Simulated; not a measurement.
Ca tetraazaporphyrin (C16H8CaN8). The state is a triplet with charge 0. Geometry PBE-D4/def2-SVP, that of the neutral singlet; atoms count from 1.

```xyz
33

C    -3.4121   -1.9103   -1.5657
C    -3.9214   -0.6490   -1.3944
C    -2.7850    0.2310   -1.1012
N    -2.9316    1.5116   -0.7328
C    -1.9493    2.2737   -0.2313
C    -2.1939    3.5740    0.4023
C    -1.0019    3.9819    0.9428
C    -0.0198    2.9340    0.6437
N     1.2211    2.9327    1.1506
C     2.0613    1.8895    1.0967
C     3.2995    1.8221    1.8806
C     3.8087    0.5607    1.7096
C     2.8856   -0.1522    0.8198
N     2.9954   -1.4616    0.5544
C     2.0508   -2.1943   -0.0521
C     2.0836   -3.6603   -0.0939
C     0.8917   -4.0682   -0.6347
C     0.1212   -2.8546   -0.9271
N    -1.1573   -2.8827   -1.3290
C    -1.9606   -1.8106   -1.3782
N    -1.6189   -0.4967   -1.1568
N     0.8771   -1.7486   -0.6144
N     1.8791    0.7004    0.4296
N    -0.6171    1.9522   -0.1123
H    -3.9427   -2.8514   -1.7506
H    -4.9659   -0.3172   -1.4065
H    -3.1772    4.0556    0.4524
H    -0.7821    4.8753    1.5385
H     3.6708    2.6385    2.5106
H     4.6939    0.1041    2.1670
H     2.9086   -4.2660    0.2984
H     0.5137   -5.0855   -0.7880
Ca    0.4750    0.3720   -1.3279
```

Single mean-field runs in def2-TZVP are fitted with def2-universal-jkfit. At PBE0-D4/def2-TZVP a singlet of charge 0 lies 1.43 eV below the triplet at the same geometry.

Q: Estimate the Mulliken populations of the heavy atoms from the PBE0/def2-TZVP orbitals of the program.

A: 
| atom | charge (e) | spin (α − β) |
| --- | --- | --- |
| C1 | -0.18 | -0.04 |
| C2 | -0.19 | 0.14 |
| C3 | 0.29 | 0.15 |
| N4 | -0.28 | 0.13 |
| C5 | 0.29 | 0.15 |
| C6 | -0.19 | 0.14 |
| C7 | -0.18 | -0.04 |
| C8 | 0.26 | 0.31 |
| N9 | -0.23 | -0.17 |
| C10 | 0.26 | 0.31 |
| C11 | -0.18 | -0.04 |
| C12 | -0.19 | 0.14 |
| C13 | 0.29 | 0.15 |
| N14 | -0.28 | 0.13 |
| C15 | 0.29 | 0.15 |
| C16 | -0.19 | 0.14 |
| C17 | -0.18 | -0.04 |
| C18 | 0.26 | 0.31 |
| N19 | -0.23 | -0.17 |
| C20 | 0.26 | 0.31 |
| N21 | -0.51 | -0.03 |
| N22 | -0.51 | -0.03 |
| N23 | -0.51 | -0.03 |
| N24 | -0.51 | -0.03 |
| Ca33 | 1.37 | 0.00 |
Mulliken values depend strongly on the basis.

Q: Where does the spin sit?

A: Summed by element: C 2.23, N -0.20, H -0.03, Ca 0.00, of 2 unpaired in all. Largest on single atoms: C10 0.31, C20 0.31, C8 0.31.

Q: And the Mayer bond orders between heavy atoms (over 0.3)?

A: C1–C2 1.67 (1.37 Å); C1–C20 1.12 (1.47 Å); C2–C3 1.10 (1.47 Å); C3–N4 1.43 (1.34 Å); C3–N21 1.26 (1.38 Å); N4–C5 1.43 (1.34 Å); C5–C6 1.10 (1.47 Å); C5–N24 1.26 (1.38 Å); C6–C7 1.67 (1.37 Å); C7–C8 1.12 (1.47 Å); C8–N9 1.44 (1.34 Å); C8–N24 1.16 (1.38 Å); N9–C10 1.44 (1.34 Å); C10–C11 1.12 (1.47 Å); C10–N23 1.16 (1.38 Å); C11–C12 1.67 (1.37 Å); C12–C13 1.10 (1.47 Å); C13–N14 1.43 (1.34 Å); C13–N23 1.26 (1.38 Å); N14–C15 1.43 (1.34 Å); C15–C16 1.10 (1.47 Å); C15–N22 1.26 (1.38 Å); C16–C17 1.67 (1.37 Å); C17–C18 1.12 (1.47 Å); C18–N19 1.44 (1.34 Å); C18–N22 1.16 (1.38 Å); N19–C20 1.44 (1.34 Å); C20–N21 1.16 (1.38 Å).
